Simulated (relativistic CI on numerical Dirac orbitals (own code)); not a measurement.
# What each ingredient does to the levels of Og XCV

Base calculation: Dirac-Coulomb-Breit CI, KLI orbitals optimised for each configuration, model QED, unscaled Slater integrals.

Configurations in the expansion (outside the closed core [Ne]): 3s2 3p6 3d6, 3s2 3p5 3d7, 3s2 3p4 3d8, 3s 3p6 3d7, 3p6 3d8, 3s2 3p6 3d5 4s, 3s 3p5 3d8, 3s2 3p6 3d5 4p, 3s2 3p6 3d5 4d, 3s2 3p4 3d7 4s, 3s2 3p5 3d6 4s, 3s2 3p6 3d4 4s2, 3s2 3p6 3d5 4f, 3s2 3p4 3d7 4p, 3s2 3p6 3d4 4s 4p, 3s2 3p5 3d6 4p, 3s2 3p4 3d7 4d, 3s2 3p5 3d5 4s2, 3s2 3p6 3d4 4p2, 3s2 3p5 3d6 4d, 3p6 3d7 4s, 3p6 3d7 4p. Levels of other configurations are missing.

Variants: (1) one mean potential for all configurations. Shifts of the energy above 3s2 3p6 3d6 3F_4, in eV, for the lowest level and the first level of each name with at least 55 % of one term (blank where a level changes its place among those of its configuration and J or its character, or is not in the variant):

| Level | Base | Δ(1) |
| --- | --- | --- |
| 3s2 3p6 3d6 3F_4 | 0.00 | 0.00 |
| 3s2 3p6 3d6 3P_0 | 58.40 | -0.01 |
| 3s2 3p6 3d6 3H_6 | 621.84 | -0.01 |
| 3s2 3p6 3d6 3G_5 | 624.66 | -0.01 |
| 3s2 3p6 3d6 3F_3 | 675.41 | -0.02 |
| 3s2 3p6 3d6 3P_1 | 677.59 | -0.02 |
| 3s2 3p6 3d6 5D_2 | 1239.85 | -0.02 |
| 3s2 3p6 3d6 5D_0 | 1244.54 | -0.02 |
| 3s2 3p5 3d7 3P°_0 | 1248.15 | -1.50 |
| 3s2 3p6 3d6 3H_5 | 1250.50 | -0.02 |
| 3s2 3p6 3d6 1I_6 | 1252.23 | -0.02 |
| 3s2 3p5 3d7 3F°_4 | 1277.36 | -1.50 |
| 3s2 3p6 3d6 1S_0 | 1376.14 | -0.04 |
| 3s2 3p5 3d7 5G°_5 | 1850.92 | -1.50 |

At this charge energies of transitions that change n are usually good to better than 1 %, and those within a shell (Δn = 0) to a few per cent.

Ionisation energy from the two ground configurations alone: base 14920.4 eV.

LS names give the leading component of a level, which can be under half, so a name can repeat, a term be missing and a line seem to break the LS rules.

Of two timed runs behind this, the shorter took 16 s of wall time and the longer 17 s, on one thread (processor not recorded).
